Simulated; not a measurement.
**Reading a saddle point**

A first-order saddle point of C2H10AlNO, singlet, PBE0-D4/def2-TZVP, with one imaginary mode of 1404i cm⁻¹:

```json
{"atom": "Al1", "x (Å)": "-0.4356", "y (Å)": "0.3251", "z (Å)": "-0.1486"}
{"atom": "C2", "x (Å)": "1.3630", "y (Å)": "0.0782", "z (Å)": "1.0484"}
{"atom": "C3", "x (Å)": "-0.0193", "y (Å)": "-0.1919", "z (Å)": "-1.9834"}
{"atom": "O4", "x (Å)": "-1.1716", "y (Å)": "1.8108", "z (Å)": "0.2799"}
{"atom": "H5", "x (Å)": "0.1407", "y (Å)": "-0.6299", "z (Å)": "1.2659"}
{"atom": "N6", "x (Å)": "-1.1204", "y (Å)": "-1.0006", "z (Å)": "1.0280"}
{"atom": "H7", "x (Å)": "1.5219", "y (Å)": "0.2782", "z (Å)": "2.1119"}
{"atom": "H8", "x (Å)": "1.6592", "y (Å)": "1.0131", "z (Å)": "0.5489"}
{"atom": "H9", "x (Å)": "2.0699", "y (Å)": "-0.6877", "z (Å)": "0.7212"}
{"atom": "H10", "x (Å)": "0.4580", "y (Å)": "-1.1755", "z (Å)": "-2.0353"}
{"atom": "H11", "x (Å)": "0.6603", "y (Å)": "0.5181", "z (Å)": "-2.4653"}
{"atom": "H12", "x (Å)": "-0.9235", "y (Å)": "-0.2369", "z (Å)": "-2.5991"}
{"atom": "H13", "x (Å)": "-1.1407", "y (Å)": "2.5964", "z (Å)": "-0.2603"}
{"atom": "H14", "x (Å)": "-1.7962", "y (Å)": "-0.7352", "z (Å)": "1.7320"}
{"atom": "H15", "x (Å)": "-1.2659", "y (Å)": "-1.9624", "z (Å)": "0.7558"}
```

Computed with an electronic-structure code (basis: def2-TZVPP and def2-QZVPP); correlated methods freeze the cores. Extrapolation: Hartree–Fock as exp(−7.88 √X), correlation as X^−2.97.

(1) Which contacts change along the imaginary mode, and what lies on either side? (Judge from chemistry; the calculation decides.)

(2) Which side is lower, and how far does the saddle lie above each? (To be estimated.)

The T1 diagnostic stays at or below 0.011.

Results:

(1) The calculation gives: The step is C₂H₇AlO ([CH3][Al]([CH3])[OH]) + NH₃ → CH₆AlNO ([CH3][Al]([NH2])[OH]) + CH₄, with the molecules in contact on both sides. Shortening one way: Al1–N6, C2–H5; lengthening the same way: Al1–C2, H5–N6.
```json
{"pair": "Al1–N6", "one side (Å)": "2.05", "saddle (Å)": "1.90", "other side (Å)": "1.77"}
{"pair": "C2–H5", "one side (Å)": "3.11", "saddle (Å)": "1.43", "other side (Å)": "1.09"}
{"pair": "Al1–C2", "one side (Å)": "1.97", "saddle (Å)": "2.17", "other side (Å)": "3.29"}
{"pair": "H5–N6", "one side (Å)": "1.01", "saddle (Å)": "1.34", "other side (Å)": "3.07"}
```

(2) Computed: The side with Al1–C2, H5–N6 short is lower by 0.64 kcal/mol; the saddle lies 33.70 kcal/mol above it and 33.06 kcal/mol above the other (CCSD(T) at an estimated basis limit (MP2 extrapolated from triple and quadruple zeta, plus CCSD(T) − MP2 in triple zeta); electronic energies).

The step is the kind of exchange with an N–H group that builds nitride films in atomic layer and chemical vapour deposition.

Labels in which every atom is bracketed show which atoms are joined, not bond orders.

For scale, one of the runs: CCSD(T)/def2-TZVPP, 306 basis functions, launched by `dft run in.yaml --threads 8 --pin off --events-out ev --progress --plain --max-ram 19148MiB`. Hardware: 8 CPU threads of an Arm Neoverse V2, shared host. Wall time 3 min; peak host memory 11 GiB.
